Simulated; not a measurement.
The same carbene extrusion along the group F, Cl, Br.

Program: an electronic-structure code. Geometries: PBE0-D4/def2-TZVP. ΔE: electronic, gas phase. CCSD(T)/CBS is the MP2 limit (def2-TZVPP, def2-QZVPP) plus CCSD(T) − MP2 in def2-TZVPP, frozen cores. Small cases extrapolate CCSD(T) itself. Functionals use def2-TZVPP. Triplets are unrestricted, without spin–orbit coupling. For Br outer-core shells are correlated without core-valence functions, which leaves a few kJ/mol of doubt a bond. Scalar relativity is left out up to krypton. Each species was taken in one conformer, which may not be the lowest.

| reaction | CCSD(T)/CBS(def2) (eV) |
| --- | --- |
| `CNBF` → `NBF` + `[CH2]` (triplet) | 4.15 |
| `CNBCl` → `NBCl` + `[CH2]` (triplet) | 4.19 |
| `CNBBr` → `NBBr` + `[CH2]` (triplet) | ? |

(1) Fill in the missing values. (Estimate.)

Largest T1 diagnostic: 0.012, for `NBF`.

Extrapolated directly: `CNBF` → `NBF` + `[CH2]` (triplet).

Answers

(1) Computed: `CNBBr` → `NBBr` + `[CH2]` (triplet): +4.20 eV.

Wall-clock times of runs on species here: PBE0-D4/def2-TZVP vibrational analysis (7 runs), 1.9 s to 2 min each. They ran on 2 to 4 threads of AMD EPYC 7R13 (where recorded). Some shared hosts; development build.
